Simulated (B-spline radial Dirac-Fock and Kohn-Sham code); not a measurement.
**Dipole and non-dipole photoemission parameters of Rf 4p3/2**

System: atomic rutherfordium in the configuration [Rn] 5f14 6d2 7s2 (predicted ground configuration); threshold 1554.2 eV (orbital energy of the model). Level of theory: Dirac-Hartree-Slater photoionisation with a Latter tail; cross sections with all multipoles, angular parameters from the dipole term and its interference with E2; a radial finite-basis atomic code.

Input of the calculation (task.json; shells as n, l, electrons):

```json
{"items": [{
  "Z": 104,
  "q": 0,
  "cfg": [[1, 0, 2], [2, 0, 2], [2, 1, 6], [3, 0, 2], [3, 1, 6], [3, 2, 10], [4, 0, 2], [4, 1, 6], [4, 2, 10], [4, 3, 14], [5, 0, 2], [5, 1, 6], [5, 2, 10], [5, 3, 14], [6, 0, 2], [6, 1, 6], [6, 2, 2], [7, 0, 2]],
  "A": 267,
  "rrms": 5.9532,
  "do": "xps",
  "hv": [86.2, 100, 106.0, 130.0, 153.0, 160.0, 200, 222.0, 297.0, 520.0, 600, 696.0, 705.0, 800, 1253.6, 1420.0, 1520.0, 1540.0, 2830.0, 3200.0, 3640.0, 4100.0, 5830.0, 6000, 8047.8, 9251.7, 10900.0, 11100.0, 11800.0, 11900.0]
}]}
```

Launch: `python xray2_run.py task.json out`

```
hν (eV)  σ (kb)      β       γ       δ
   2830    54.0  1.028   0.430   0.029
   3200    44.8  1.154   0.378   0.013
   3640    36.4  1.262   0.299   0.002
   4100    29.8  1.345   0.216  -0.003
   5830    15.9  1.530   0.003   0.000
   6000    15.1  1.543  -0.009   0.001
 8047.8    8.57  1.644  -0.056   0.014
 9251.7    6.43  1.680  -0.021   0.022
  10900    4.54  1.714   0.069   0.031
  11100       ?      ?       ?       ?
  11800    3.83  1.729   0.131   0.035
  11900    3.76  1.730   0.139   0.036
```

Task: Give the values at 11100 eV.

Result: σ = 4.37 kb, β = 1.718, γ = 0.082, δ = 0.032.
